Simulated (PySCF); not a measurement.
Ga2(mu-Cl)2(Me)4 (C₄H₁₂Cl₂Ga₂), SMILES [CH3][Ga]([CH3])[Cl].[CH3][Ga]([CH3])[Cl] (of the two monomers; the molecule is their bridged dimer), neutral, multiplicity 1. Atoms are numbered in the order given.

```xyz
20

Ga     1.6975     0.0000    -0.0015
Ga    -1.6975     0.0000    -0.0015
Cl     0.0000    -1.6934     0.0110
C      2.4454     0.0000     1.8035
H      3.0693     0.8924     1.9642
H      1.6360     0.0000     2.5472
H      3.0693    -0.8924     1.9642
C      2.4170     0.0000    -1.8181
H      3.0383     0.8924    -1.9887
H      3.0383    -0.8924    -1.9887
H      1.5962     0.0000    -2.5492
Cl     0.0000     1.6934     0.0110
C     -2.4454     0.0000     1.8035
H     -3.0693     0.8924     1.9642
H     -3.0693    -0.8924     1.9642
H     -1.6360     0.0000     2.5472
C     -2.4170     0.0000    -1.8181
H     -3.0383     0.8924    -1.9887
H     -1.5962     0.0000    -2.5492
H     -3.0383    -0.8924    -1.9887
```

The structure is a stationary point at PBE0-D3(BJ)/def2-SVP. The isomer is the one that the SMILES or the coordinates give; other isomers of the formula were not compared.

Two levels are set side by side: PBE/pcSseg-1 (PySCF) and KT2/pcSseg-1 (PySCF). GIAO shifts against HCl (³⁵Cl), TMS (¹H), TMS (¹³C) at the same level; non-relativistic, no solvent, atoms listed together averaged. Without spin–orbit terms, shifts of atoms bonded to Cl or Br come out too high at both levels. Differences are taken from unrounded values.

```
quantity                           KT2
--------------------------------  ----
δ(³⁵Cl) of Cl3, Cl12 (ppm)        72.5
δ(¹³C) of C4, C8, C13, C17 (ppm)   4.4
```

What does PBE give, and how far is it from KT2? (Estimate from the structure and the level; the computed values follow.)


```tsv
quantity	PBE	PBE minus KT2
δ(³⁵Cl) of Cl3, Cl12 (ppm)	71.2	-1.3
δ(¹³C) of C4, C8, C13, C17 (ppm)	4.2	-0.2
```

Rough cost on one machine, each run with all the roots and properties that it gave: KT2 against PBE within a factor of 2.
